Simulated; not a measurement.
Results of a calculation; reference values are marked as such.
Rb XXXIII, configuration [He] 2s2 2p1. Code: a radial shooting solver on a logarithmic mesh with Libxc functionals. Model: scalar-relativistic Kohn-Sham, PBE, spin-polarised, spherical densities, point nucleus; open shells are filled with parallel spins first (spin-orbit coupling, left out, can overturn this in heavy ions).

Local quantities along the radius. ELF = 1/(1 + alpha^2) is the electron localisation function; alpha = (tau - tau_W)/tau_unif compares the Pauli kinetic energy density with that of the uniform gas (summed over spins). tau is taken from the large components.

```
   r/bohr * ELF (the largest magnitude, 1, reaches the edge; | marks zero)
 0.001816 |                                                      *
   0.0022 |                                                      *
 0.002666 |                                                      *
  0.00323 |                                                      *
 0.003883 |                                                      *
 0.004705 |                                                      *
 0.005701 |                                                      *
 0.006908 |                                                      *
  0.00837 |                                                      *
  0.01014 |                                                      *
  0.01229 |                                                      *
  0.01489 |                                                      *
  0.01804 |                                                      *
  0.02186 |                                                      *
  0.02649 |                                                      *
  0.03184 |                                                     *
  0.03858 |                                                   *
  0.04674 |                                         *
  0.05664 |                  *
  0.06862 |      *
  0.08315 |      *
   0.1007 |                 *
   0.1221 |                                       *
   0.1479 |                                                *
   0.1792 |                                                  *
   0.2154 |                                                  *
    0.261 |                                               *
   0.3163 |                                     *
   0.3832 |               *
   0.4643 | *
   0.5626 *
```

On this mesh the ELF has minima near r = 0.076 bohr, which separate the shells, and maxima near 0.20 (0.93).

Self-consistent cycle (total energy in hartree, residual of the potential): 1: -1830.165422, 3e+01; 2: -1830.690736, 2e+01; 3: -1831.118724, 7e-02; 4: -1831.119468, 2e-02; 5: -1831.119394, 3e-04; 6: -1831.119395, 1e-06; 7: -1831.119395, 5e-07; 8: -1831.119395, 3e-07; 9: -1831.119395, 1e-07; 10: -1831.119395, 7e-08; 11: -1831.119395, 2e-08; 12: -1831.119395, 3e-10.

Time and hardware: the calculation behind this took 0.1 s (wall time) on one thread (processor not recorded).
